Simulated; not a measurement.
Molecular dynamics of Si16P

Input:

```yaml
accuracy: low
crystal:
  lattice:
    - [0.0, 5.43, 5.43]
    - [5.43, 0.0, 5.43]
    - [5.43, 5.43, 0.0]
  atoms:
    - { symbol: Si, position: [-0.00192551, 0.00033468, 0.00135571] }
    - { symbol: Si, position: [0.12863952, 0.1221652, 0.12223966] }
    - { symbol: Si, position: [0.00141184, -0.00313266, 0.50118141] }
    - { symbol: Si, position: [0.12800729, 0.12271868, 0.62768491] }
    - { symbol: Si, position: [0.0016697, 0.50116032, -0.00387557] }
    - { symbol: Si, position: [0.12840704, 0.6265108, 0.12311611] }
    - { symbol: Si, position: [0.00165231, 0.50116303, 0.5016936] }
    - { symbol: Si, position: [0.12516613, 0.62591841, 0.6249654] }
    - { symbol: Si, position: [0.50162503, 0.00025889, 0.00121637] }
    - { symbol: Si, position: [0.62531738, 0.1240282, 0.12608156] }
    - { symbol: Si, position: [0.5014543, 0.00018177, 0.498501] }
    - { symbol: Si, position: [0.62167276, 0.1189584, 0.63040077] }
    - { symbol: Si, position: [0.50176817, 0.49642651, 0.00152172] }
    - { symbol: Si, position: [0.6218275, 0.62933739, 0.11934124] }
    - { symbol: Si, position: [0.49485909, 0.50170241, 0.50219265] }
    - { symbol: Si, position: [0.62250246, 0.62862983, 0.63024628] }
    - { symbol: P, position: [0.86572768, 0.37754784, 0.37734388] }
magnetization:
  spin_polarized: true
basis:
  ecutwfc: 420.0
kpoints:
  mp_grid: { grid: [2, 2, 2] }
hamiltonian:
  xc: pbe
  dispersion: d3bj
  pseudopotentials: { kind: paw, paw: { folder: soft_1 } }
scf:
  occupations: { method: fermi_dirac, width: 0.02 }
  lower_state_search: "off"
md:
  timestep: 2
  n_steps: 130
  ensemble: nvt_langevin
  temperature: 900.0
  initial_velocities: maxwell_boltzmann
  seed: 935872
  friction: 0.02
```

Run as:

```bash
$ dft run input.yaml --threads 1 --pin off --max-ram 3072MiB --backend cpu --events-out ev --progress --plain --runs-dir out
```

It starts from a relaxed structure.

Output, in part (step lines):

```
md step     0: t =     0.00 fs  T =   847.1 K  F+E_penalty+E_count = -10930.06609829 eV  E_kin = 1.861344 eV  (12 SCF iters)
md step     1: t =     2.00 fs  T =   849.2 K  F+E_penalty+E_count = -10930.03879028 eV  E_kin = 1.866054 eV  (7 SCF iters)
md step     2: t =     4.00 fs  T =   885.4 K  F+E_penalty+E_count = -10929.95914586 eV  E_kin = 1.945544 eV  (7 SCF iters)
md step     3: t =     6.00 fs  T =   692.0 K  F+E_penalty+E_count = -10929.84097659 eV  E_kin = 1.520693 eV  (7 SCF iters)
md step     4: t =     8.00 fs  T =   612.3 K  F+E_penalty+E_count = -10929.70649115 eV  E_kin = 1.345397 eV  (7 SCF iters)
md step     5: t =    10.00 fs  T =   620.4 K  F+E_penalty+E_count = -10929.55814440 eV  E_kin = 1.363266 eV  (7 SCF iters)
md step     6: t =    12.00 fs  T =   589.0 K  F+E_penalty+E_count = -10929.40318721 eV  E_kin = 1.294227 eV  (6 SCF iters)
md step     7: t =    14.00 fs  T =   539.6 K  F+E_penalty+E_count = -10929.23891405 eV  E_kin = 1.185825 eV  (7 SCF iters)
[... lines left out ...]
md step   130: t =   260.00 fs  T =  1063.6 K  F+E_penalty+E_count = -10928.55263245 eV  E_kin = 2.337068 eV  (7 SCF iters)
```

The steps, from the saved trajectory:

```
time (fs)  T (K)  potential energy less start (eV)
        0    847                             0.000
        8    612                             0.360
       16    575                             0.989
       24    524                             1.244
       32    712                             1.074
       40    867                             1.050
       48    762                             1.260
       56    779                             1.467
       64    715                             1.496
       72    847                             1.324
       80   1089                             1.300
       88    799                             1.692
       96    646                             2.068
      104    903                             2.057
      112    827                             1.932
      120    924                             1.872
      128    957                             1.689
      136    727                             1.932
      144    727                             2.046
      152   1177                             1.543
      160   1395                             1.429
      168   1143                             1.746
      176    866                             1.813
      184    950                             1.235
      192   1296                             0.675
      200   1148                             1.172
      208    804                             1.694
      216    727                             1.705
      224    837                             1.518
      232    945                             1.476
      240    803                             1.615
      248    934                             1.551
      256   1022                             1.495
```

All steps were run. A run of 0.26 ps of so small a system gives no equilibrium averages. Limits of this set-up: coarse k mesh, a small cell, in which the defect meets its images, low accuracy level.

Mean squared displacements from the first frame to the last, about the centre of mass: Si 0.23 Å², P 0.57 Å².

Last frame:

```xyz
17
Lattice="0.0000 5.4300 5.4300 5.4300 0.0000 5.4300 5.4300 5.4300 0.0000" Properties=species:S:1:pos:R:3
Si -0.203 0.504 -0.238
Si 1.401 1.543 1.178
Si 2.376 3.416 -0.098
Si 3.832 4.724 1.225
Si 2.790 0.320 2.597
Si 4.014 1.990 3.791
Si 5.330 3.573 2.527
Si 6.516 4.863 4.049
Si 0.058 2.545 2.653
Si 1.042 4.420 4.101
Si 2.467 5.737 2.885
Si 3.797 7.209 3.844
Si 2.561 3.082 5.255
Si 3.766 3.975 7.043
Si 5.952 5.024 6.209
Si 6.741 7.468 7.038
P 4.442 6.940 6.097
```

Run time: 16 min on 1 thread of Arm Neoverse V1, on a shared host, peak memory 0.63 GiB.
